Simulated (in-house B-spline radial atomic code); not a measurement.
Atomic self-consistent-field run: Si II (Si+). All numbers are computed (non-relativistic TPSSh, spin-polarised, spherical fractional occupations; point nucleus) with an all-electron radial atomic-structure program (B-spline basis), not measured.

Command:
```bash
python run_scf.py task.json out
```
Settings:
```
Z                14
configuration    [Ne] 3s2 3p1
hamiltonian      nr
method           tpssh
spin_polarised   True
```

Output (hartree, bohr):
```
 radial grid: 50 intervals, B-splines of order 8, outer radius 40.5882 bohr

 iter        energy (Eh)    residual
    1        -289.070640    1.97e-02
    2        -289.072125    1.16e-03
    3        -289.072131    6.23e-04
    4        -289.072132    3.35e-04
    5        -289.072132    3.43e-05
    6        -289.072132    7.84e-06
    7        -289.072132    5.58e-07
    8        -289.072132    1.05e-07

 total energy                      -289.07213
 kinetic                             288.6589
 electron-nucleus                   -684.5401
 Hartree                             127.3382
 exact exchange                       -1.9915
 exchange-correlation                -18.5377

 orbital      occ     eigenvalue          <r>       <r^2>       <1/r>       r_max
 1s up      1.000       -66.3892     0.111515   0.0167283      13.578       0.073
 1s down    1.000       -66.3852     0.111509   0.0167265     13.5785       0.073
 2s up      1.000        -5.6149     0.567413    0.384379     2.57495      0.4544
 2s down    1.000        -5.6109     0.567341    0.384156     2.57452      0.4545
 2p up      3.000        -3.9626     0.537001     0.36346     2.45858      0.3876
 2p down    3.000        -3.9567     0.536896    0.363086      2.4582      0.3878
 3s up      1.000        -0.7433      2.06433     4.89351    0.649621       1.755
 3s down    1.000        -0.6922      2.07608     4.96836    0.649026       1.757
 3p up      1.000        -0.4422      2.44889     7.00044    0.540813       2.029

 Slater integrals (Eh)
   F0(3s up,3s up)               0.436785
   F0(3s up,3s down)             0.435651
   F0(3s up,3p up)               0.398585
   G1(3s up,3p up)               0.262749
   F0(3s down,3s down)           0.434525
   F0(3s down,3p up)             0.397654
   F0(3p up,3p up)               0.369150
   F2(3p up,3p up)               0.188880
```


Caution: exact exchange at fractional occupations of open shells leaves self-interaction of up to several eV.

Run time: the run behind this took 0.09 s of wall time on one thread (processor not recorded).
